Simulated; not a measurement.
Values are calculated unless marked as measured or tabulated.
Question: Valence configurations of Bk2+ (all share [Rn]). Code: a radial shooting solver on a logarithmic mesh with Libxc functionals. Model: Dirac Kohn-Sham, PBE, spin-unpolarised, spherical densities, point nucleus; open shells are shared between the two j in proportion to 2j + 1. Order these by energy: 5f8 7p1; 5f8.5 6d0.5; 5f8 6d1; 5f7 6d2; 5f8.5 7s0.5; 5f9; 5f6 7s2 7p1; 5f8 7s1; 5f7 7s1 7p1; 5f7 7s2.

Answer: From the lowest, in eV above it: 5f9 0.000; 5f8.5 7s0.5 1.560; 5f8.5 6d0.5 2.438; 5f8 7s1 4.092; 5f8 6d1 5.517; 5f8 7p1 9.682; 5f7 7s2 12.340; 5f7 6d2 13.734; 5f7 7s1 7p1 18.524; 5f6 7s2 7p1 32.016. NIST lists [Rn] 5f9 as the ground configuration; this level of theory agrees among the configurations tried. The energies are those of spherical spin-averaged densities, not of single terms.

Time and hardware: 10 timed runs behind this took 0.29 to 0.32 s of wall time each (median 0.3 s), on one thread (processor not recorded).
